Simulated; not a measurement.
Reactions of CH₅IOSi, SMILES `[SiH3]OCI`.

Calculated with an electronic-structure code (gas phase, PBE0-D4/def2-TZVP geometries, no zero-point term in ΔE). CBS: MP2 limit from def2 TZ/QZ plus the TZ coupled-cluster correction, frozen cores. This one scheme is used for every species, atoms too. Open shells (•) are unrestricted, without spin–orbit coupling. Spin–orbit coupling would lower the free atoms: a little for C, O, Si; strongly for I. def2 core potentials past Kr. Bonds to I, Se, Te are less sure, by a few kJ/mol each and by 10 to 20 or more in all where they break to atoms, as the def2 sets lack core-valence functions. Scalar relativity is left out up to krypton. Each species was taken in one conformer, which may not be the lowest.

Problem. Order these by ΔE at CCSD(T)/CBS, lowest first. (Best estimate.)
A. `[SiH3]OCI` + `C=C` → `C=CCO[SiH3]` + HI
B. `[SiH3]OCI` → C• + 5 H• + I• + O• + Si•
C. `[SiH3]OCI` → `C[SiH](O)I`
D. `[SiH3]OCI` + CH₃OH → `OCCO[SiH3]` + HI
E. `[SiH3]OCI` + H₂Te → `[TeH]CI` + `O[SiH3]`
F. `[SiH3]OCI` + `CC(=N)[SeH]` → `N=C([SiH3])[SeH]` + `COCI`
G. `[SiH3]OCI` + HI → `ICI` + `O[SiH3]`

Solution. C (-239.3 kJ/mol), E (-47.2 kJ/mol), G (-31.6 kJ/mol), D (-22.9 kJ/mol), A (-8.6 kJ/mol), F (+151.2 kJ/mol), B (+2949.2 kJ/mol).

Largest T1 diagnostic: 0.012, for `N=C([SiH3])[SeH]`.

Wall times of runs on species here (2 to 13 atoms): PBE0-D4/def2-TZVP relaxation (14 runs), 1.4 to 33 s each; PBE0-D4/def2-TZVP vibrational analysis (10 runs), 1.5 s to 3.1 min each. They ran on 2 to 4 threads of various AMD EPYC and Arm Neoverse processors (where recorded). Some hosts were shared, so the times are rough. The program was a development build.
